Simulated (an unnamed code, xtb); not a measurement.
Relative energy of two structures of C2H3SbSi

Structure a: a singlet given by its coordinates. Structure b: a singlet given by its coordinates. Both are isolated molecules in the gas phase, relaxed with B3LYP-D3(BJ)/def2-SVP.

a (Å):

```yaml
atoms:
  - { symbol: C, position_ang: [-0.7424, 1.0515, 0.2700] }
  - { symbol: C, position_ang: [-1.2069, 0.0199, -0.6966] }
  - { symbol: Sb, position_ang: [-1.6324, 0.0033, -2.7170] }
  - { symbol: Si, position_ang: [-1.6643, -1.7369, -0.8201] }
  - { symbol: H, position_ang: [-0.8193, 2.0824, -0.1088] }
  - { symbol: H, position_ang: [-1.2965, 0.9768, 1.2225] }
  - { symbol: H, position_ang: [0.3187, 0.8644, 0.5192] }
```

Close contacts (Å): C1–C2 1.49, C2–Sb3 2.06, C2–Si4 1.82, Sb3–Si4 2.57, C1–H5 1.10, C1–H6 1.10, C1–H7 1.11.

b (Å):

```xyz
7

C     0.1377    0.5088    0.2346
C    -1.1197    0.9278    0.0075
Sb   -3.7448   -0.8738   -2.5936
Si   -2.2875    0.1017   -1.1694
H     0.5633   -0.3645   -0.2699
H     0.7912    1.0317    0.9415
H    -1.4951    1.8103    0.5416
```

Close contacts (Å): C1–C2 1.34, C2–Si4 1.85, Sb3–Si4 2.26, C1–H5 1.09, C1–H6 1.10, C2–H7 1.10.

Quicker runs give these differences E(b) − E(a): GFN2-xTB −1.6 kcal/mol; HF/STO-3G +34.4 kcal/mol (at GFN2-xTB geometries); r2SCAN-D4/def2-SVP +2.0 kcal/mol (at GFN2-xTB geometries).

Question: Which of the two would you expect CCSD(T)/def2-SVP + ΔMP2/def2-TZVPP electronic energies to favour?

Answer: Not settled: CCSD(T)/def2-SVP + ΔMP2/def2-TZVPP gives E(b) − E(a) = +2.5 kcal/mol, but this leans on the basis-set step: CCSD(T) alone gives +0.6 kcal/mol.

The same difference at several levels:

```json
{"level": "GFN2-xTB", "geometry": "GFN2-xTB", "E(b) − E(a) (kcal/mol)": "−1.6", "departure from the last row (kcal/mol)": "−4.1", "job, with rough time for the two": "optimisation"}
{"level": "HF/STO-3G", "geometry": "GFN2-xTB", "E(b) − E(a) (kcal/mol)": "+34.4", "departure from the last row (kcal/mol)": "+31.8", "job, with rough time for the two": "single point, 1.9 s"}
{"level": "r2SCAN-D4/def2-SVP", "geometry": "GFN2-xTB", "E(b) − E(a) (kcal/mol)": "+2.0", "departure from the last row (kcal/mol)": "−0.5", "job, with rough time for the two": "single point, 4.9 s"}
{"level": "B3LYP-D3(BJ)/def2-SVP", "geometry": "B3LYP-D3(BJ)/def2-SVP", "E(b) − E(a) (kcal/mol)": "+2.9", "departure from the last row (kcal/mol)": "+0.3", "job, with rough time for the two": "optimisation, 94 s"}
{"level": "HF/def2-SVP", "geometry": "B3LYP-D3(BJ)/def2-SVP", "E(b) − E(a) (kcal/mol)": "+1.5", "departure from the last row (kcal/mol)": "−1.0", "job, with rough time for the two": "part of the CCSD(T) run"}
{"level": "MP2/def2-SVP", "geometry": "B3LYP-D3(BJ)/def2-SVP", "E(b) − E(a) (kcal/mol)": "+3.4", "departure from the last row (kcal/mol)": "+0.9", "job, with rough time for the two": "part of the CCSD(T) run"}
{"level": "CCSD(T)/def2-SVP", "geometry": "B3LYP-D3(BJ)/def2-SVP", "E(b) − E(a) (kcal/mol)": "+0.6", "departure from the last row (kcal/mol)": "−1.9", "job, with rough time for the two": "single point"}
{"level": "CCSD(T)/def2-SVP + ΔMP2/def2-TZVPP", "geometry": "B3LYP-D3(BJ)/def2-SVP", "E(b) − E(a) (kcal/mol)": "+2.5", "departure from the last row (kcal/mol)": "", "job, with rough time for the two": "single point, 49 s"}
```

GFN2-xTB puts the two in the other order. The largest departure from CCSD(T)/def2-SVP + ΔMP2/def2-TZVPP is that of HF/STO-3G, 31.8 kcal/mol. The last row adds to CCSD(T) the change of the MP2 difference between the two basis sets, here +1.9 kcal/mol.

With harmonic frequencies from B3LYP-D3(BJ)/def2-SVP (ideal gas, rigid rotor, one conformer each, 298.15 K, 1 atm): on the last row, ΔE + ΔZPE = +2.7 kcal/mol. A mode under 50 cm⁻¹ makes harmonic enthalpies and free energies unreliable, so none is given.

The correlated steps freeze 11 core orbitals; the filled d shell of Sb is correlated, in a basis made for valence electrons. Atoms past krypton carry core potentials in the def2 sets, other sets are all-electron and non-relativistic, and no spin–orbit term is included. Run with the unnamed code, xtb 6.7.1; the last row on 1 thread of Intel(R) Xeon(R) Platinum 8259CL CPU @ 2.50GHz (Skylake/Cascade Lake) on a shared host.

Wall time of the runs with 7 atoms in the input: unnamed code (12 runs), 0.95 s to 2.6 min each. They ran on one thread of Intel Xeon Platinum 8259CL (Skylake/Cascade Lake). The times give a sense of scale. The machines were shared, so the times are rough. The unnamed code was a development build.
